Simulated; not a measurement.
Reaction (ligand exchange at the In–O bond): `CC[O][In]([F])[F]` + H₂Se → `[F][In]([F])[SeH]` + ethanol

Computed with an electronic-structure code on PBE0-D4/def2-TZVP structures; ΔE is electronic, products minus reactants. CBS: MP2 limit from def2 TZ/QZ plus the TZ coupled-cluster correction, frozen cores. Functionals use def2-TZVPP. def2 core potentials past Kr. For In, Se outer-core shells are correlated without core-valence functions, which leaves a few kJ/mol of doubt a bond. Scalar relativity is left out up to krypton. Each species was taken in one conformer, which may not be the lowest.

```tsv
level	ΔE (kcal/mol)
revPBE-D4	-22.2
BLYP-D4	-21.1
PBE0-D4	-25.1
r2SCAN0-D4	-25.1
```

Question: What does CCSD(T)/CBS give? (Best estimate.)

Answer: The calculation gave: -22.3 kcal/mol. The listed levels differ from it by 0.1, 1.2, -2.8, -2.8 kcal/mol.

Largest T1 diagnostic among the species: 0.017.

From r2SCAN to r2SCAN0 (25 % exact exchange), in def2-TZVPP and without D4, ΔE moves by −2.2 kcal/mol. Leaving LDA and LC-ωPBE aside and taking each functional with its dispersion term where it has one, the values, not all of them listed here, spread over 4.1 kcal/mol, from HSE06-D4 to BLYP-D4.

CCSD(T)/CBS has its own doubt, a few kJ/mol and more with outer-core shells, so smaller differences from it don't rank the levels.

Wall times of runs on species here (3 to 11 atoms): BLYP-D4/def2-TZVPP single point (4 runs), 0.5 to 2.6 s each; PBE0-D4/def2-TZVP vibrational analysis (4 runs), 4.5 s to 3.6 min each. They ran on 2 to 4 threads of AMD EPYC 7R13 or Arm Neoverse V2 (where recorded). Some hosts were shared with other jobs. The program was a development build.
